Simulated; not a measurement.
A structure relaxed at PBE-D4/def2-SVP, charge 0, singlet:

| atom | x (Å) | y (Å) | z (Å) |
| --- | --- | --- | --- |
| C1 | -1.846 | -0.894 | 0.609 |
| C2 | 1.330 | 1.547 | 0.134 |
| In3 | 0.063 | -0.204 | -0.157 |
| O4 | 0.754 | -1.610 | -1.468 |
| H5 | -1.993 | -0.603 | 1.666 |
| H6 | -1.881 | -1.995 | 0.511 |
| H7 | -2.659 | -0.453 | -0.001 |
| H8 | 0.776 | 2.457 | -0.170 |
| H9 | 2.256 | 1.464 | -0.466 |
| H10 | 1.594 | 1.636 | 1.206 |
| H11 | 1.604 | -1.343 | -1.865 |

**Question.** Give its formula, name or SMILES.

**Answer.** InMe2(OH) (C₂H₇InO).

**Question.** Summarise the bond lengths by kind (pairs closer than 1.2 times the sum of covalent radii, bridged metal pairs left out).

**Answer.** 2 × C–In 2.17 to 2.18 Å; 1 × In–O 2.04 Å; 6 × C–H 1.11 Å; 1 × H–O 0.98 Å.

In the def2 sets In takes a core potential; there is no spin–orbit coupling.

The PBE-D4/def2-SVP relaxation behind this (11 atoms in its input) took 15 s of wall time on 2 threads of Intel Xeon Platinum 8488C. The host was shared with other jobs. The program was a development build.
